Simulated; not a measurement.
Reaction (ligand exchange at the Si–C bond): `B[SiH2]CS[SiH3]` + `O[SiH2]F` → `B[SiH2]O[SiH2]F` + `CS[SiH3]`

Program: an electronic-structure code. Geometries: PBE0-D4/def2-TZVP. ΔE: electronic, gas phase. CBS: MP2 limit from def2 TZ/QZ plus the TZ coupled-cluster correction, frozen cores. DFT in def2-TZVPP. Each species was taken in one conformer, which may not be the lowest.

```
             level  ΔE (kJ/mol)
            PBE-D4        -95.9
CCSD(T)/def2-TZVPP       -109.1
```

Problem. What does CCSD(T)/CBS give? (Estimate.)

Solution. Computed: -109.3 kJ/mol. The listed levels differ from it by 13.4, 0.2 kJ/mol.

Largest T1 diagnostic among the species: 0.012.

The D4 term adds +4.4 kJ/mol with B3LYP and +2.4 kJ/mol with PBE0; it sums over pairs of atoms, weighted by their polarisabilities, and B3LYP, whose exchange is more repulsive, gets the larger term. In def2-TZVPP, CCSD(T) changes the Hartree–Fock value by +29.2 kJ/mol (the triples alone add +4.7 kJ/mol) and MP2 changes it by +29.8 kJ/mol. From PBE to PBE0 (25 % exact exchange), in def2-TZVPP and without D4, ΔE moves by −5.8 kJ/mol.

B3LYP here is the variant with VWN-RPA as its local correlation; programs differ in this.

CCSD(T)/CBS has its own doubt, a few kJ/mol and more with outer-core shells, so smaller differences from it don't rank the levels.

Wall times of runs on species here (6 to 14 atoms): PBE0-D4/def2-TZVPP single point (4 runs), 1.2 to 4.1 s each; PBE-D4/def2-TZVPP single point (4 runs), 1.1 to 3.2 s each; PBE0-D4/def2-TZVP vibrational analysis (3 runs), 38 s to 3.7 min each; CCSD(T)/def2-TZVPP single point (4 runs), 16 s to 13 min each. They ran on 2 to 4 threads of Arm Neoverse V2 (where recorded). Some hosts were shared, and the program was a development build.
